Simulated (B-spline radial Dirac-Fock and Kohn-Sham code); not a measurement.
## Two-hole binding energies of Rf⁺

System: Rf⁺, 1s2 2s2 2p6 3s2 3p6 3d10 4s2 4p6 4d10 4f14 5s2 5p6 5d10 5f14 6s2 6p6 6d1 7s2 (predicted ground configuration).

Input file task.json (cfg lists n, l and occupation; rrms is the nuclear radius in fm):

```json
{"items": [{
  "Z": 104,
  "q": 1,
  "cfg": [[1, 0, 2], [2, 0, 2], [2, 1, 6], [3, 0, 2], [3, 1, 6], [3, 2, 10], [4, 0, 2], [4, 1, 6], [4, 2, 10], [4, 3, 14], [5, 0, 2], [5, 1, 6], [5, 2, 10], [5, 3, 14], [6, 0, 2], [6, 1, 6], [6, 2, 1], [7, 0, 2]],
  "A": 267,
  "rrms": 5.9532,
  "do": ["binding", "quiet", "double"]
}]}
```

Launch: `python xray_run.py task.json out`

The computed values come from a radial finite-basis atomic code: Dirac-Fock (average of configuration) total-energy differences with a finite nucleus, the Breit interaction including its frequency dependence, and self-energy and vacuum-polarisation corrections. U is the two-hole binding energy less the two single-hole energies, the effective repulsion of the holes after relaxation. Each two-hole energy is an average over J within one jj subconfiguration.

```csv
holes,E(a) (eV),E(b) (eV),E(ab) (eV),U (eV)
1s⁻²,156814.0,156814.0,316229.6,2601.7
1s⁻¹ 2p3/2⁻¹,156814.0,22885.8,180223.2,523.4
1s⁻¹ 3d5/2⁻¹,156814.0,5030.2,161998.1,153.9
2s⁻¹ 2p3/2⁻¹,30991.4,22885.8,54206.5,329.2
2p1/2⁻¹ 2p3/2⁻¹,29987.2,22885.8,53278.4,405.4
2s⁻¹ 3p1/2⁻¹,30991.4,7745.6,38912.0,175.0
2s⁻¹ 3p3/2⁻¹,30991.4,6045.5,37179.4,142.5
2s⁻¹ 3d3/2⁻¹,30991.4,5342.9,36497.6,163.4
2p1/2⁻¹ 3p3/2⁻¹,29987.2,6045.5,36184.6,152.0
2s⁻¹ 3d5/2⁻¹,30991.4,5030.2,36173.0,151.4
2p3/2⁻¹ 3d5/2⁻¹,22885.8,5030.2,28064.2,148.2
3d3/2⁻²,5342.9,5342.9,10805.6,119.9
4d3/2⁻¹ 4d5/2⁻¹,1256.7,1174.7,2472.5,41.1
5p1/2⁻¹ 5p3/2⁻¹,467.8,343.5,?,?
```

Task: Give the missing two-hole energy and U.

Result: E(ab) = 833.1 eV and U = 21.8 eV.
